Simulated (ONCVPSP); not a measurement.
## How hard is this lawrencium ONCV potential?

```
Element                 : lawrencium
Generator               : ONCVPSP 4.0.1
Type                    : optimised norm-conserving Vanderbilt (ONCV)
Functional              : LDA (Perdew-Zunger)
Relativity              : scalar-relativistic
Frozen core             : [Xe] 4f14 5d10 5f14
Valence charge          : 11
Reference configuration : 6s2 6p6 6d1 7s1 (charge +1)
Partial waves           : 6s+7s: rc 1.95 bohr, ncon 4, nbas 7, qcut 6.9 1/bohr, 2 projectors; 6p: rc 2.35 bohr, ncon 4, nbas 9, qcut 5 1/bohr, 2 projectors, debl 1.3 Ha; 6d: rc 3.65 bohr, ncon 4, nbas 9, qcut 4.5 1/bohr, 2 projectors, debl 2.9 Ha
Local potential         : polynomial inside 1.55 bohr (lpopt 5, dvloc0 3 Ha)
Core correction         : Teter function, fcfact 5.75, rcfact 1.65
```

In the p channel the program set the typed energies aside and used -1.356, 0.250 Ha.

**Question.** For each optimised wave give the share of its norm inside rc, the residual kinetic energy above qcut (Ha) and the cutoffs (Ha) for errors of 10, 1, 0.1 and 0.01 mHa per electron.

**Answer.**

```tsv
wave	norm inside rc	residual KE	10 mHa	1 mHa	0.1 mHa	0.01 mHa
6s	0.967	6.1e-07	12.1	15.8	18.7	21.2
7s	0.090	1.4e-06	10.3	15.3	18.8	21.8
6p	0.935	8.0e-07	5.9	7.7	9.1	10.5
p projector 2	0.070	9.7e-06	4.6	6.3	7.7	12.4
6d	0.812	4.5e-08	4.6	6.2	7.3	8.3
d projector 2	0.193	2.4e-05	6.7	8.4	9.5	11.8
```

The occupied waves need 16 Ha and 19 Ha for 1 and 0.1 mHa.

Run time: the ONCVPSP run behind this took 7.1 s (wall time) on one thread (processor not recorded).
